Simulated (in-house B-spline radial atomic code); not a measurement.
Inner levels of copernicium as electrons are removed. A shift is the extra binding of the orbital against the neutral atom ([Rn] 5f14 6d10 7s2). The density at the nucleus is averaged over the nuclear charge. Computed with a radial B-spline atomic code at the basis-set limit: Dirac-Hartree-Fock, average of the configuration, finite nuclei.

For ions that NIST doesn't list, the configuration is carried over from the isoelectronic series.

```csv
ion,configuration,shift of 5s1/2 (eV),shift of 2s1/2 (eV),shift of 3p1/2 (eV),radius of 5s1/2 (bohr),radius of 2s1/2 (bohr),radius of 3p1/2 (bohr),Σ<r²> (bohr²),change of density at nucleus (bohr⁻³)
Cn,[Rn] 5f14 6d10 7s2,0,0,0,0.45668,0.040267,0.098732,77.989,-
Cn+,[Rn] 5f14 6d10 7s1,9.2231,9.2122,9.2334,0.45671,0.040267,0.098732,67.896,-1443.6
Cn2+,[Rn] 5f14 6d9 7s1,21.952,22.005,21.998,0.4567,0.040267,0.098732,61.35,-1099.3
Cn3+,[Rn] 5f14 6d7 7s2,38.707,38.979,38.863,0.45663,0.040267,0.098731,57.591,1786.6
Cn4+,[Rn] 5f14 6d6 7s2,53.745,54.239,54.045,0.4566,0.040267,0.098731,52.947,2443.3
Cn5+,[Rn] 5f14 6d5 7s2,69.638,70.432,70.14,0.45657,0.040267,0.09873,48.859,3132.3
Cn6+,[Rn] 5f14 6d5 7s1,83.001,83.994,83.676,0.4566,0.040267,0.09873,43.745,666.5
Cn7+,[Rn] 5f14 6d5,96.907,98.144,97.79,0.45663,0.040267,0.09873,39.041,-2105.8
Cn8+,[Rn] 5f14 6d4,?,?,?,?,?,?,?,?
Cn9+,[Rn] 5f14 6d3,?,?,?,?,?,?,?,?
Cn10+,[Rn] 5f14 6d2,152.46,155.48,154.6,0.45649,0.040266,0.098727,30.854,-925.3
Cn11+,[Rn] 5f14 6d1,172.21,176.02,174.92,0.45643,0.040266,0.098726,28.492,-452.9
Cn12+,[Rn] 5f14,?,?,?,?,?,?,?,?
Cn13+,[Rn] 5f13,223.99,230.15,229.32,0.45577,0.040267,0.098725,25.172,1351.4
Cn14+,[Rn] 5f12,256.23,264.08,263.8,0.45515,0.040267,0.098724,24.133,2700
Cn15+,[Rn] 5f11,289.21,299.03,299.3,0.45449,0.040267,0.098724,23.15,4105.1
Cn16+,[Rn] 5f10,322.91,334.97,335.81,0.45379,0.040268,0.098723,22.217,5564.5
```

Problem. Fill in the row of Cn8+.

Solution. shift of 5s1/2 (eV): 114.78; shift of 2s1/2 (eV): 116.51; shift of 3p1/2 (eV): 116.01; radius of 5s1/2 (bohr): 0.45659; radius of 2s1/2 (bohr): 0.040267; radius of 3p1/2 (bohr): 0.098729; Σ<r²> (bohr²): 36.098; change of density at nucleus (bohr⁻³): -1752.6.

Problem. Fill in the row of Cn9+.

Solution. shift of 5s1/2 (eV): 133.31; shift of 2s1/2 (eV): 135.63; shift of 3p1/2 (eV): 134.96; radius of 5s1/2 (bohr): 0.45654; radius of 2s1/2 (bohr): 0.040267; radius of 3p1/2 (bohr): 0.098728; Σ<r²> (bohr²): 33.38; change of density at nucleus (bohr⁻³): -1358.1.

Problem. Fill in the row of Cn12+.

Solution. shift of 5s1/2 (eV): 192.54; shift of 2s1/2 (eV): 197.25; shift of 3p1/2 (eV): 195.89; radius of 5s1/2 (bohr): 0.45635; radius of 2s1/2 (bohr): 0.040266; radius of 3p1/2 (bohr): 0.098725; Σ<r²> (bohr²): 26.274; change of density at nucleus (bohr⁻³): 58.1.

Run times: 17 timed runs behind this took 1.2 to 2.8 s of wall time each (median 1.9 s), on one thread (processor not recorded).
